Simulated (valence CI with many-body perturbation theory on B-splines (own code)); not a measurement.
No²⁹⁺: magnetic and hyperfine properties of the levels

Computed by relativistic CI+MBPT: five valence electrons over a frozen Dirac-Fock core [Xe] 4f14, a basis of 7 s, 7 p, 8 d, 6 f, 4 g, 1 h functions for each j, with the one-electron correlation potential Σ1, the two-electron term Σ2, the three-electron term Σ3, Breit, model QED; selected CI, second order for the rest, scaled by the run's own slope (own B-spline code, finite nucleus).

No measured spectrum was set against this ion. As an estimate, large intervals hold to a few tenths of a per cent, small ones and those within an open d or f shell to about a per cent. Among the levels kept, up to 270 cm⁻¹ of a level comes from second order outside the variational space, and about a tenth of that is noise between levels of different J, which matters for small intervals. Excitations out of the core, of the other parity, are not computed and may begin above about 103 eV (a cautious bound); beyond it only levels of the ground parity were kept, without lifetimes.

A/g_I is the dipole constant over the nuclear g factor μ/I (μ in nuclear magnetons, uniformly magnetised nucleus), B/Q the quadrupole constant per barn. Both hold the static response of the core; the bare values leave it out. Large factors of s and p1/2 electrons are usually good to 5 to 10 %; those of open d and f shells near neutrality can be off by tens of per cent, and small factors of p3/2, d and f electrons come from cancelling terms and can be off by a factor of two or in sign, in half-filled shells by more. B is blank for J = 1/2, where it vanishes, and for nearly pure S terms. Energies count from the lowest level.

Levels are named by their leading jj configuration (3d3/2^4 stands for four electrons in 3d with j = 3/2), which in mixed levels can hold well under half, so a name can repeat and another be missing. Letters in brackets count levels of one name in rising energy.

```
                      Level  E (cm⁻¹)      g  A/g_I (MHz)  A/g_I bare  B/Q (MHz/b)  B/Q bare
      (5d3/2^4 5d5/2) J=5/2         0  1.275         4910        7460        16500     14600
(5d3/2^3 5d5/2^2) J=5/2 [a]    141440  1.342         1310        4010         5400      4640
(5d3/2^3 5d5/2^2) J=7/2 [a]    166920  1.174         7050        8600        20800     19000
(5d3/2^3 5d5/2^2) J=3/2 [a]    170110  1.150         9740       11600        15600     14200
   (5d3/2^3 5d5/2^2) J=11/2    173330  1.104        10400       11700        -3180     -3470
    (5d3/2^3 5d5/2^2) J=9/2    182360  1.138         8840       10300        19200     17400
(5d3/2^3 5d5/2^2) J=5/2 [b]    189280  1.130         9370       10800        -1270     -1030
    (5d3/2^3 5d5/2^2) J=1/2    196520  1.758       -12200       -6500                       
(5d3/2^3 5d5/2^2) J=7/2 [b]    198600  1.068        11900       13000       -22900    -20900
(5d3/2^3 5d5/2^2) J=3/2 [b]    235020  0.801        21300       20700       -21100    -19300
(5d3/2^2 5d5/2^3) J=5/2 [a]    306480  1.329          355        2640          913       835
(5d3/2^2 5d5/2^3) J=7/2 [a]    325510  1.216         5590        7420         -570      -523
   (5d3/2^2 5d5/2^3) J=11/2    329810  1.097        10200       11300          221       219
(5d3/2^2 5d5/2^3) J=9/2 [a]    332500  1.148         8250        9690        -1740     -1600
(5d3/2^2 5d5/2^3) J=1/2 [a]    339060  0.453        36400       34100                       
   (5d3/2^2 5d5/2^3) J=13/2    343500  1.074        11200       12300        -28.1     -5.29
(5d3/2^2 5d5/2^3) J=3/2 [a]    344710  1.170         7790        9450         57.8     -11.5
(5d3/2^2 5d5/2^3) J=5/2 [b]    346240  1.020        13200       13900        -1910     -1660
(5d3/2^2 5d5/2^3) J=9/2 [b]    360520  1.110         9780       11000          542       508
(5d3/2^2 5d5/2^3) J=7/2 [b]    364030  0.990        14600       15200         -627      -532
(5d3/2^2 5d5/2^3) J=5/2 [c]    366440  1.056        11800       12800         1510      1300
(5d3/2^2 5d5/2^3) J=3/2 [b]    367510  0.867        19100       19000         1510      1440
(5d3/2^2 5d5/2^3) J=1/2 [b]    379910  1.758       -14500       -9360                       
(5d3/2^2 5d5/2^3) J=7/2 [c]    382550  1.037        12800       13700          404       342
(5d3/2^2 5d5/2^3) J=9/2 [c]    400180  1.106         9930       11100         4780      4480
(5d3/2^2 5d5/2^3) J=3/2 [c]    427980  1.187         6900        8630        -3900     -3600
(5d3/2^2 5d5/2^3) J=5/2 [d]    437840  1.187         6900        8610         3560      3350
  (5d3/2 5d5/2^4) J=5/2 [a]    495350  1.249         3060        4800        -6550     -5740
  (5d3/2 5d5/2^4) J=7/2 [a]    515260  1.189         6700        8400       -22700    -20700
  (5d3/2 5d5/2^4) J=3/2 [a]    520200  1.012        12200       12500       -16200    -14700
     (5d3/2 5d5/2^4) J=11/2    522020  1.077        10900       11900         2950      3280
      (5d3/2 5d5/2^4) J=9/2    533840  1.120         9200       10400       -22700    -20600
  (5d3/2 5d5/2^4) J=5/2 [b]    542880  1.114         9460       10700         3360      3020
  (5d3/2 5d5/2^4) J=7/2 [b]    549210  1.021        12800       13500        25600     23400
      (5d3/2 5d5/2^4) J=1/2    561520  1.356        -5650       -4350                       
  (5d3/2 5d5/2^4) J=3/2 [b]    597190  0.860        20500       20400        24100     22100
            (5d5/2^5) J=5/2    701840  1.162         6870        8190       -21600    -19500
         (5d3/2^4 6s) J=1/2   1490400  2.160       962000      914000                       
   (5d3/2^3 5d5/2 6s) J=3/2   1637900  1.722       302000      289000         4970      4360
   (5d3/2^3 5d5/2 6s) J=1/2   1651500  1.263      -318000     -299000
```

Cost: the calculation behind this needed 16 min of wall time on one thread of Intel Xeon at 2.3 GHz. The host was shared, so the time is rough.
